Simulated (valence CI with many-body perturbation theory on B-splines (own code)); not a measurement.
**Level structure of Md LXX**

Computed by configuration interaction combined with many-body perturbation theory (CI+MBPT): four valence electrons over a frozen Dirac-Fock core [Ar] 3d10, radial functions for each j: 11 s, 11 p, 10 d, 8 f, 5 g, 2 h, with the one-electron correlation potential Σ1 (screened to all orders), the two-electron term Σ2, the three-electron term Σ3, Breit, model QED; selected single and double excitations, second order for the rest, scaled by the run's own slope (own B-spline code, finite nucleus).

No measured spectrum was set against this ion. As an estimate, large intervals hold to a few tenths of a per cent, small ones and those within an open d or f shell to about a per cent. Among the levels kept, up to 610 cm⁻¹ of a level comes from second order outside the variational space, and about a tenth of that is noise between levels of different J, which matters for small intervals.

Levels 91 to 135 of 171, with energies above the lowest level, (4s^2 4p1/2^2) J=0. "Leading %" is the weight of the configuration and term that name the level; weights of strongly mixed levels are sums over their largest components and can fall short. In the jj column 3d3/2^4 stands for four electrons in 3d with j = 3/2. Lifetimes count E1, E2, E3, M1 and M2 decay at the calculated energies, and are blank where another channel may lead or the interval is too uncertain; long ones can be off by a factor of two.

```
No.  Configuration  Term  J  E (× 10³ cm⁻¹)  Leading %  Lifetime      g                   Leading jj
 91        4s4p4d²   ³D°  1           14074         27   64.5 fs  0.949      4s 4p1/2 4d3/2^2 (98 %)
 92        4s4p4d²   ³D°  1           14087         30   53.6 fs  0.916      4s 4p1/2 4d3/2^2 (96 %)
 93          4s4p³   ³P°  2           14087         50    119 fs  1.463            4s 4p3/2^3 (98 %)
 94        4s4p4d²   ³D°  2           14123         28   41.8 fs  1.138      4s 4p1/2 4d3/2^2 (94 %)
 95          4p³4d   ³F°  4           14205         48    218 fs  1.235   4p1/2^2 4p3/2 4d5/2 (93 %)
 96          4p³4d   ³D°  2           14269         32    171 fs  1.216   4p1/2^2 4p3/2 4d5/2 (91 %)
 97          4s4p³   ¹P°  1           14283         35   51.7 fs  1.173            4s 4p3/2^3 (98 %)
 98         4s²4d²    ³F  4           14361         67    319 fs  1.171          4s^2 4d5/2^2 (91 %)
 99          4p³4d   ³D°  3           14378         41    168 fs  1.202   4p1/2^2 4p3/2 4d5/2 (89 %)
100         4s²4d²    ¹D  2           14383         46    346 fs  1.186          4s^2 4d5/2^2 (95 %)
101          4p³4d   ³D°  1           14432         29    179 fs  1.073   4p1/2^2 4p3/2 4d5/2 (90 %)
102         4s²4d²    ¹S  0           14489         63    345 fs                 4s^2 4d5/2^2 (97 %)
103        4s4p4d²   ⁵G°  3           14618         27    585 fs  1.091  4s 4p1/2 4d3/2 4d5/2 (82 %)
104        4s4p4d²   ⁵G°  4           14638         24   1.12 ps  1.065  4s 4p1/2 4d3/2 4d5/2 (78 %)
105        4s4p4d²   ⁵D°  2           14645         25    596 fs  1.189  4s 4p1/2 4d3/2 4d5/2 (89 %)
106        4s4p4d²   ⁵P°  1           14671         36    601 fs  1.783  4s 4p1/2 4d3/2 4d5/2 (97 %)
107        4s4p4d²   ³H°  5           14722         23   3.13 ps  1.099  4s 4p1/2 4d3/2 4d5/2 (73 %)
108        4s4p4d²   ³H°  4           14762         28    569 fs  0.973  4s 4p1/2 4d3/2 4d5/2 (83 %)
109        4s4p4d²   ³G°  3           14790         24    459 fs  1.027  4s 4p1/2 4d3/2 4d5/2 (69 %)
110        4s4p²4f   ⁵G°  2           14791         23    694 fs  0.945  4s 4p1/2 4p3/2 4f5/2 (68 %)
111        4s4p²4f   ⁵G°  3           14801         24    463 fs  1.014  4s 4p1/2 4p3/2 4f5/2 (60 %)
112        4s4p²4f   ⁵F°  1           14810         66    778 fs  0.320  4s 4p1/2 4p3/2 4f5/2 (90 %)
113        4s4p²4f   ⁵G°  4           14842         23    175 fs  1.163  4s 4p1/2 4p3/2 4f5/2 (56 %)
114        4s4p²4f   ⁵F°  2           14846         10    509 fs  0.965  4s 4p1/2 4d3/2 4d5/2 (70 %)
115        4s4p4d²   ³D°  1           14866         34    468 fs  0.881  4s 4p1/2 4d3/2 4d5/2 (83 %)
116        4s4p²4f   ³F°  3           14870         14    122 fs  1.144  4s 4p1/2 4d3/2 4d5/2 (55 %)
117        4s4p²4f   ³G°  4           14872         32    259 fs  1.101  4s 4p1/2 4p3/2 4f5/2 (77 %)
118        4s4p4d²   ³P°  0           14885         49    497 fs         4s 4p1/2 4d3/2 4d5/2 (96 %)
119        4s4p²4f   ³F°  2           14912         14    105 fs  1.159  4s 4p1/2 4d3/2 4d5/2 (60 %)
120        4s4p4d²   ³G°  3           14963         12   69.5 fs  1.064  4s 4p1/2 4d3/2 4d5/2 (68 %)
121        4s4p4d²   ⁵S°  2           14977         12   90.3 fs  1.337  4s 4p1/2 4d3/2 4d5/2 (58 %)
122        4s4p²4f   ³F°  3           14985         17    122 fs  1.136  4s 4p1/2 4p3/2 4f5/2 (58 %)
123        4s4p²4f   ⁵G°  5           14987         28    508 fs  1.135  4s 4p1/2 4p3/2 4f5/2 (62 %)
124        4s4p²4f   ⁵D°  1           14990         30    428 fs  1.110  4s 4p1/2 4p3/2 4f5/2 (88 %)
125        4s4p²4f   ³P°  0           15002         62    791 fs         4s 4p1/2 4p3/2 4f5/2 (98 %)
126        4s4p²4f   ⁵D°  4           15006         24    133 fs  1.214  4s 4p1/2 4p3/2 4f7/2 (38 %)
127        4s4p²4f   ³D°  2           15025         18   90.5 fs  1.094  4s 4p1/2 4d3/2 4d5/2 (53 %)
128        4s4p²4f   ³G°  3           15031         54    131 fs  0.925  4s 4p1/2 4p3/2 4f5/2 (79 %)
129        4s4p²4f   ⁵F°  5           15053         50   1.29 ps  1.296  4s 4p1/2 4p3/2 4f7/2 (95 %)
130        4s4p4d²   ¹P°  1           15071         14   60.2 fs  1.132  4s 4p1/2 4d3/2 4d5/2 (80 %)
131        4s4p²4f   ³F°  2           15085         29   91.1 fs  0.819  4s 4p1/2 4p3/2 4f5/2 (85 %)
132        4s4p²4f   ³D°  3           15092         41    440 fs  1.183  4s 4p1/2 4p3/2 4f7/2 (83 %)
133        4s4p²4f   ³H°  4           15097         28    231 fs  1.047  4s 4p1/2 4p3/2 4f5/2 (48 %)
134        4s4p²4f   ³F°  2           15113         41    115 fs  0.905  4s 4p1/2 4p3/2 4f5/2 (68 %)
135        4s4p²4f   ³G°  4           15120         32    184 fs  1.140  4s 4p1/2 4p3/2 4f7/2 (36 %)
```

Where two levels of one J and parity lie close, their mixing, g and order are uncertain.

Cost: the calculation behind this took 69 s on one thread of AMD EPYC 9R45 (Zen 5). The host was shared with other jobs, which can slow a run.
